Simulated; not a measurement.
Charge is removed step by step from the 6p3/2 level of Ds, starting from [Hg] 5f14 6p(1/2: 2, 3/2: 4) 6d9 7s1. Method: Dirac Kohn-Sham, LDA (Slater exchange, Perdew-Wang correlation), spin-unpolarised, spherical densities, finite nucleus; open shells fill j = l - 1/2 first; Fermi nuclear charge, rms radius 6.05 fm (estimated from 0.836 A^(1/3) + 0.57 fm); computed with a radial shooting solver on a logarithmic mesh with Libxc functionals.

| removed (e) | E - E(0) (eV) | eigenvalue (eV) | E minus straight line (eV) |
|---|---|---|---|
| 0 | 0.000 | -45.456 | 0.000 |
| 0.25 | 11.698 | -48.153 | -1.066 |
| 0.5 | 24.087 | -50.981 | -1.442 |
| 0.75 | 37.198 | -53.924 | -1.095 |
| 1 | 51.058 | -56.968 | 0.000 |

Removing the whole electron costs 51.058 eV by Delta-SCF, against 45.456 eV from minus the eigenvalue at the starting occupation. Slater's transition state (half an electron removed) gives 50.981 eV. Integrating minus the eigenvalue over the occupation (Janak's theorem) gives 51.058 eV. The mean slope of the eigenvalue, de/dn, is 11.5 eV per electron.

Time and hardware: 5 timed runs behind this needed 0.26 to 0.27 s of wall time each (median 0.27 s), on one thread (processor not recorded).
